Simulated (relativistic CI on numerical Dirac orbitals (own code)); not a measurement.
## Electric-dipole transitions in At⁵⁺

Method of calculation: Dirac-Coulomb-Breit CI, orbitals from a KLI potential per configuration, model QED (radiative potential, 1s self-energy scaled to tabulated hydrogen-like ionisation energies), valence Slater integrals scaled by 0.85, P86 correlation energy added to each configuration (own radial code, finite nucleus).

Configuration list (outside the closed core [Xe] 4f14): 5d¹⁰6s², 5d¹⁰6s6p, 5d¹⁰6s6d, 5d¹⁰6s6f, 5d¹⁰6s5f, 5d¹⁰6s7s, 5d¹⁰6p6d, 5d⁹6s²5f, 5d¹⁰6s7p, 5d⁹6s²6p, 5d¹⁰6s7d, 5d¹⁰6s8s, 5d⁹6s²5g, 5d¹⁰5f6d, 5d¹⁰5g6p, 5d¹⁰6s8p, 5d¹⁰6s5g, 5d¹⁰6s7f, 5d¹⁰6s8d, 5d¹⁰6s9s, 5d⁹6s²7s, 5d⁹6s²6d, 5d¹⁰6p², 5d⁹5f6p², 5d¹⁰6d², 5d⁹5f6d², 5d¹⁰5f², 5d⁹5f³, 5d¹⁰5f6p, 5d⁹5f²6p, 5d¹⁰6f², 5d⁹5f6f², 5d¹⁰5g², 5d⁹5f5g². Double excitations out of closed p, d and f shells are left out; levels of such configurations are missing from the list, as are those of other unlisted configurations, and high levels can miss mixing partners. These lack a partner that the ground configuration has and come out too high: 5d⁹6s²6p, 5d⁹6s²5g, 5d⁹6s²7s, 5d⁹6s²6d.

| λ vac (Å) | Lower | Upper | A (s⁻¹) | E lower (cm⁻¹) | E upper (cm⁻¹) |
| --- | --- | --- | --- | --- | --- |
| 279.47 | 5d¹⁰6s² ¹S0 [1] | 5d⁹6s²6p ¹P°1 [32] | 3.29e+10 | 0 | 357824 |
| 520.65 | 5d⁹6s²6p ³F°2 [25] | 5d⁹6s²6d ³G3 [117] | 1.61e+10 | 341115 | 533183 |
| 527.84 | 5d⁹6s²6p ³F°3 [22] | 5d⁹6s²6d ³G4 [95] | 1.65e+10 | 312126 | 501578 |
| 531.60 | 5d¹⁰6s6p ³P°0 [2] | 5d¹⁰6s6d ³D1 [9] | 1.01e+10 | 83914 | 272024 |
| 550.20 | 5d¹⁰6s6p ³P°1 [3] | 5d¹⁰6s6d ³D2 [10] | 1.65e+10 | 90422 | 272173 |
| 572.18 | 5d¹⁰6p² ¹D2 [7] | 5d¹⁰6p6d ³D°3 [57] | 6.23e+09 | 242877 | 417646 |
| 586.27 | 5d¹⁰6p² ¹D2 [7] | 5d¹⁰6p6d ¹D°2 [54] | 6.64e+09 | 242877 | 413447 |
| 588.10 | 5d¹⁰6s6p ³P°2 [4] | 5d¹⁰6s7s ³S1 [17] | 9.03e+09 | 124035 | 294074 |
| 591.03 | 5d¹⁰6p² ³P0 [6] | 5d¹⁰6p6d ³D°1 [37] | 1.30e+10 | 213064 | 382259 |
| 623.97 | 5d¹⁰6s6p ¹P°1 [5] | 5d¹⁰6s7s ¹S0 [20] | 2.81e+10 | 143914 | 304179 |
| 627.14 | 5d¹⁰6s5f ³F°4 [15] | 5d¹⁰6s5g ³G5 [75] | 1.71e+10 | 278164 | 437618 |
| 629.53 | 5d¹⁰6s5f ¹F°3 [16] | 5d¹⁰5f6p ¹G4 [78] | 1.49e+10 | 285703 | 444551 |
| 631.02 | 5d¹⁰6s5f ³F°3 [13] | 5d¹⁰6s5g ³G4 [73] | 1.38e+10 | 277721 | 436193 |
| 633.06 | 5d¹⁰6s5f ³F°2 [14] | 5d¹⁰6s5g ³G3 [72] | 1.32e+10 | 277757 | 435719 |
| 645.22 | 5d⁹6s²6p ³F°4 [29] | 5d⁹6s²6d ³G5 [102] | 1.37e+10 | 350927 | 505913 |
| 648.98 | 5d⁹6s²6p ³F°3 [38] | 5d⁹6s²6d ³G4 [122] | 1.35e+10 | 384355 | 538443 |
| 652.60 | 5d¹⁰6s6p ¹P°1 [5] | 5d¹⁰6s6d ¹D2 [18] | 2.14e+10 | 143914 | 297147 |
| 654.40 | 5d¹⁰6s6p ³P°2 [4] | 5d¹⁰6s6d ³D3 [12] | 1.26e+10 | 124035 | 276846 |
| 656.61 | 5d⁹6s²6p ³D°3 [31] | 5d⁹6s²6d ³F4 [107] | 9.22e+09 | 357751 | 510048 |
| 657.30 | 5d¹⁰6s6p ³P°2 [4] | 5d¹⁰6s6d ³D2 [11] | 9.06e+09 | 124035 | 276172 |
| 687.41 | 5d¹⁰6s6d ³D2 [10] | 5d¹⁰6p6d ³D°3 [57] | 1.17e+10 | 272173 | 417646 |
| 689.29 | 5d¹⁰6s6d ³D2 [11] | 5d¹⁰6p6d ³P°2 [60] | 1.23e+10 | 276172 | 421250 |
| 694.86 | 5d¹⁰6s² ¹S0 [1] | 5d¹⁰6s6p ¹P°1 [5] | 8.30e+09 | 0 | 143914 |
| 719.13 | 5d¹⁰6s6d ³D3 [12] | 5d¹⁰6p6d ³F°4 [56] | 1.03e+10 | 276846 | 415902 |
| 722.47 | 5d¹⁰6p² ³P1 [8] | 5d¹⁰6p6d ³P°2 [36] | 7.32e+09 | 243701 | 382116 |
| 736.31 | 5d¹⁰6s6d ¹D2 [18] | 5d¹⁰6p6d ¹F°3 [69] | 1.83e+10 | 297147 | 432960 |
| 756.17 | 5d¹⁰6s6d ³D1 [9] | 5d¹⁰6s6f ³F°2 [48] | 4.96e+09 | 272024 | 404269 |
| 790.33 | 5d¹⁰6s6d ³D3 [12] | 5d¹⁰6s6f ³F°4 [46] | 2.97e+09 | 276846 | 403375 |
| 1707.1 | 5d¹⁰6s7p ³P°2 [27] | 5d¹⁰6s7d ³D3 [50] | 2.05e+09 | 346623 | 405204 |
| 1903.0 | 5d¹⁰6s7s ³S1 [17] | 5d¹⁰6s7p ³P°2 [27] | 1.09e+09 | 294074 | 346623 |

Terms are leading LS components. Brackets give the number of a level in order of energy, since labels repeat. The list gives strong lines, with weight on those to low levels, without lines whose two gauges differ by over a factor of 2.5, among the lowest 168 of 5406 levels, so that lines to higher ones, which can be the strongest, are missing. Levels whose partners in the same complex of configurations lie outside the list can be far off, and so can their lines. Rates are taken at the computed energies, electric ones in the length gauge.

At this charge configurations can still be misplaced by up to about 7 % of their energy. Levels and lines within the n = 5 or 6 shells can be off by up to 10 % or somewhat more, and those that change n by about 2 %, since core polarisation is missing. Levels that differ in their count of f electrons can be misplaced by several ten thousand cm⁻¹, since the correlation energy of f electrons is missing or only estimated; rates across such gaps can be off by orders of magnitude.

LS names give the leading component of a level, which can be under half, so a name can repeat, a term be missing and a line seem to break the LS rules.

The run behind this took 6.3 s on one thread of Intel Xeon 6975P-C (Granite Rapids). The host was shared with other jobs, which can slow a run.
